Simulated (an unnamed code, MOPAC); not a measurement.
Process, species as SMILES: Cl[Se]Cl + H+ → Cl[SeH+]Cl (at Se, the best of the heteroatom sites tried; carbon was not tried)

Wanted: proton affinity (enthalpy at 298 K), in kcal/mol. Positive where the reaction releases energy. Conventions: LANL2DZ with its own core potentials from Na on; no spin-orbit coupling; dispersion terms only where a functional's name holds one; non-relativistic. Ab initio and DFT rows: single points at B3LYP-D3(BJ) geometries (unnamed code), with unscaled harmonic terms from B3LYP/6-31G* (LANL2DZ past Ar) at its own minima. Semi-empirical rows: MOPAC heats of formation at their own minima for 298 K, the proton's as measured.

```csv
species,coefficient,"E at B3LYP/LANL2DZ (unnamed code), Eh","E at PBE/def2-TZVPD (unnamed code), Eh","H(298 K) - E, kcal/mol","heat of formation at PM3 (MOPAC), kcal/mol"
Cl[Se]Cl,+1,-39.07967,-3321.26417,4.45,-38.02
H+,+1,0.00000,0.00000,1.48,365.69
Cl[SeH+]Cl,-1,-39.30241,-3321.53509,9.87,170.25
```

 1 Eh = 627.5095 kcal/mol.

Question: Compute it at each level from the table.

Answer: 
- B3LYP/LANL2DZ: the sum of coefficient times E is 0.22274 Eh, or 139.77 kcal/mol; the thermal terms add -3.94. Result: 135.8 kcal/mol.
- PBE/def2-TZVPD: the sum of coefficient times E is 0.27092 Eh, or 170.00 kcal/mol; the thermal terms add -3.94. Result: 166.1 kcal/mol.
- PM3: the sum of coefficient times heat of formation is 157.42 kcal/mol; it needs no thermal term.
